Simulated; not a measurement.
Input (PBE0/def2-QZVPP):
A basis named .json is the Basis Set Exchange file of that set.

Input:
```yaml
crystal:
  periodic: [false, false, false]
  atoms:
    - {symbol: Sn, position_ang: [-0.03075112, 0.00813358, 0.01617846]}
    - {symbol: H, position_ang: [-0.52910666, 1.41107011, -1.20943496]}
    - {symbol: H, position_ang: [0.32364120, -1.15571194, -1.27742072]}
    - {symbol: H, position_ang: [0.13402966, -1.30657346, 1.41728878]}
    - {symbol: H, position_ang: [1.60899190, 0.64453646, 0.26064385]}
basis:
  gaussian:
    orbitals: def2-QZVPP.json
hamiltonian:
  xc: {name: PBE0}
total_charge: -1
magnetization: {spin_polarized: true, initial_magnetization: 1}
```

Output:

```
Functional definition: PBE0
integrals: 0.06 GiB planned
721 factors; their error is unknown
mean field: 0.95 GiB planned
mean field evaluation 1: about -5894.4095 eV, gradient 1.2e1 eV
mean field evaluation 2: about -5894.5564 eV, gradient 1.3e1 eV
mean field evaluation 4: about -5895.1021 eV, gradient 4.0e-1 eV
mean field evaluation 8: about -5895.1700 eV, gradient 1.2e-1 eV
mean field evaluation 16: about -5895.1700 eV, gradient 8.8e-5 eV
mean field -5895.17003247 eV, -216.6435028034 hartree, gradient 8.8e-5 eV, S^2 0.760955; 0 other end points of the search recorded, 0 dependent functions left out
reference -5895.17007003 eV, -216.6435041839 hartree; 14, 13 occupied and 188, 189 virtual orbitals, 721 factors
Total energy: -5895.17007003 eV, -216.6435041839 hartree
```
